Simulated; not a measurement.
`[BH]1C=[CH][AlH]1`. The species carries charge 0 and has multiplicity 1.

```xyz
8

B    -1.288    0.138    0.028
C    -0.162   -0.812    0.465
C     1.010   -0.099    0.385
Al    0.264    1.049   -0.993
H    -2.393    0.172    0.478
H    -0.239   -1.787    0.952
H     1.890   -0.379    0.963
H     0.919    1.719   -2.276
```

Problem. Give the diagnostics of a CCSD(T)/def2-TZVPP run (frozen core). (An estimate is asked.)

Solution. Computed: T1 = 0.0133, largest single amplitude 0.013, largest double 0.040, (T) share of the correlation energy 4.7 %, 12 CCSD cycles. The RHF solution is stable towards an unrestricted one. T1 lies under the customary mark of 0.02 for closed shells.
